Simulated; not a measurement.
Ideal-gas functions of `OCBBr` at 600 K and 1 bar, from a frequency run at PBE0-D4/def2-TZVP.

Molar mass 122.76 g/mol, point group Cs (symmetry number 1), electronic degeneracy 1, moments of inertia 39.06, 215.928, 251.95 u Å². Harmonic wavenumbers (cm⁻¹, unscaled): 128, 165, 232, 485, 549, 691, 845, 867, 1095, 1164, 1237, 1270, 1385, 1440, 2676, 2962, 2973, 3801.

Use S(trans) = R[1.5 ln M + 2.5 ln T − 1.1517]; rotational temperatures θ = 24.2544 K / I; S(rot) = R[ln(√π/σ · √(T³/θAθBθC)) + 1.5]; for each mode x = 1.438777 ν̃/T, S = R[x/(eˣ − 1) − ln(1 − e⁻ˣ)] and H = RT x/(eˣ − 1); 1 cm⁻¹ = 0.0119627 kJ/mol; R = 8.31446 J/(mol·K).

Question: By hand: the entropy, in J/(mol·K).

Answer: Translation 183.4. Rotation: θ = 0.621, 0.1123, 0.0963 K, giving 117.8. Vibration, mode by mode: 18.17, 16.08, 13.30, 7.51, 6.60, 5.01, 3.73, 3.58, 2.33, 2.04, 1.78, 1.67, 1.34, 1.21, 0.10, 0.06, 0.05, 0.01, in all 84.6. Electronic 0.0. Sum 385.8 J/(mol·K).

Question: By hand: H − E and G − E in kJ/mol, counted from the electronic energy.

Answer: Zero-point energy ½ × 23965 × 0.0119627 = 143.3; thermal vibration 26.9; translation, rotation and pV give 4 RT = 20.0. H − E = 190.2 kJ/mol, and G − E = 190.2 − 600 × 385.8/1000 = -41.3 kJ/mol.

Vibration gives 22 % of the entropy, 18.2 J/(mol·K) of it from the mode under 150 cm⁻¹: soft modes count most, and the harmonic formula is weakest for them. The sum counts one conformer and one mirror image; others add a mixing term.

Wall-clock times of runs on this molecule (8 atoms): PBE0-D4/def2-TZVP relaxation, 39 s; PBE0-D4/def2-TZVP vibrational analysis, 2.4 min. They ran on 2 threads of Arm Neoverse V1. The hosts were shared, so the times are rough. The program was a development build.
